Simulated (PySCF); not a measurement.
**One change at a time: excitation energies**

Method: TDDFT CAM-B3LYP/def2-SVPD, vertical, gas phase, core orbitals frozen in the response, def2 core potentials past Kr in PySCF. Geometries: PBE0-D3(BJ)/def2-SVP; one conformer of each isolated species. Triplets are in the Tamm–Dancoff approximation. 'Strongest' means the level of largest summed f among the lowest 10 singlets; it needn't be the same kind of state in each. Atoms past krypton carry core potentials; spin–orbit coupling is left out.

Parent: Au(CO)Cl (`[O+]#[C-]->[Au][Cl]`), with lowest singlet excitation energy 5.07 eV, lowest triplet energy 4.83 eV, LUMO energy -1.46 eV, S1–T1 gap 0.24 eV, energy of the strongest computed level 5.99 eV, mean static polarisability 59.7 au. Its spectrum: 245 nm (f 0.000); 241 nm (f 0.000 summed over 2 states); 229 nm (f 0.076 summed over 2 states); 207 nm (f 0.302); 200 nm (f 0.000 summed over 2 states).

Task: How do these changes move the values? anion: Cl to SeMe (`C[Se][Au]<-[C-]#[O+]`); anion: Cl to CN (`N#[C][Au]<-[C-]#[O+]`); anion: Cl to SiH3 (`[O+]#[C-]->[Au][SiH3]`); anion: Cl to SMe (`C[S][Au]<-[C-]#[O+]`); anion: Cl to Me (`[CH3][Au]<-[C-]#[O+]`); anion: Cl to OMe (`C[O][Au]<-[C-]#[O+]`); anion: Cl to vinyl (`C=[CH][Au]<-[C-]#[O+]`); anion: Cl to F (`[O+]#[C-]->[Au][F]`); anion: Cl to NCS (`[O+]#[C-]->[Au][N]=C=S`).

Result: 

| change | SMILES | Δ S1 (eV) | Δ T1 (eV) | Δ LUMO (eV) | Δ S1−T1 (eV) | Δ strongest (eV) | Δ α (au) |
| --- | --- | --- | --- | --- | --- | --- | --- |
| anion: Cl to SeMe | C[Se][Au]<-[C-]#[O+] | -1.94 | -1.78 | +0.14 | -0.15 | -2.18 | +34.0 |
| anion: Cl to CN | N#[C][Au]<-[C-]#[O+] | +0.06 | -0.11 | -0.50 | +0.17 | +0.41 | -0.8 |
| anion: Cl to SiH3 | [O+]#[C-]->[Au][SiH3] | -0.75 | -0.98 | +0.14 | +0.23 | -1.68 | +19.6 |
| anion: Cl to SMe | C[S][Au]<-[C-]#[O+] | -1.72 | -1.57 | +0.15 | -0.15 | -1.97 | +25.3 |
| anion: Cl to Me | [CH3][Au]<-[C-]#[O+] | -0.51 | -0.62 | +0.57 | +0.11 | -1.44 | +0.5 |
| anion: Cl to OMe | C[O][Au]<-[C-]#[O+] | -0.89 | -0.84 | +0.38 | -0.05 | +0.01 | +4.9 |
| anion: Cl to vinyl | C=[CH][Au]<-[C-]#[O+] | -0.66 | -1.05 | +0.36 | +0.39 | -1.00 | +13.7 |
| anion: Cl to F | [O+]#[C-]->[Au][F] | +0.33 | +0.14 | +0.14 | +0.19 | +1.13 | -16.7 |
| anion: Cl to NCS | [O+]#[C-]->[Au][N]=C=S | -1.28 | -1.24 | -0.31 | -0.05 | -1.32 | +40.2 |

S1 falls most with anion: Cl to SeMe (-1.94 eV), and it rises most with anion: Cl to F (+0.33 eV). S1 is simply the lowest singlet of each species and needn't be the same kind of state throughout. Over these 9 changes the shifts of S1 and of the HOMO–LUMO gap correlate with r = 0.98.

Lowest levels of each derivative:
- `C[Se][Au]<-[C-]#[O+]`: 3.13 eV (f 0.000); 3.81 eV (f 0.133); 4.59 eV (f 0.031)
- `N#[C][Au]<-[C-]#[O+]`: 5.13 eV (f 0.079 summed over 2 states); 5.34 eV (f 0.000); 5.43 eV (f 0.000 summed over 2 states)
- `[O+]#[C-]->[Au][SiH3]`: 4.32 eV (f 0.066 summed over 2 states); 5.51 eV (f 0.000 summed over 2 states); 5.60 eV (f 0.006 summed over 2 states)
- `C[S][Au]<-[C-]#[O+]`: 3.35 eV (f 0.000); 4.02 eV (f 0.126); 4.65 eV (f 0.041)
- `[CH3][Au]<-[C-]#[O+]`: 4.55 eV (f 0.070 summed over 2 states); 5.73 eV (f 0.000 summed over 2 states); 5.85 eV (f 0.000)
- `C[O][Au]<-[C-]#[O+]`: 4.18 eV (f 0.000); 4.52 eV (f 0.028); 4.68 eV (f 0.014)
- `C=[CH][Au]<-[C-]#[O+]`: 4.41 eV (f 0.027); 4.50 eV (f 0.028); 4.71 eV (f 0.000)
- `[O+]#[C-]->[Au][F]`: 5.40 eV (f 0.091 summed over 2 states); 5.72 eV (f 0.000); 5.85 eV (f 0.000 summed over 2 states)
- `[O+]#[C-]->[Au][N]=C=S`: 3.78 eV (f 0.000); 3.85 eV (f 0.000 summed over 2 states); 4.68 eV (f 0.715)

Time and hardware: 10 timed runs behind this (TDDFT CAM-B3LYP/def2-SVPD; inputs of 4 to 8 atoms) took 8.4 to 70 s of wall time each (median 44 s), on one thread (processor not recorded).
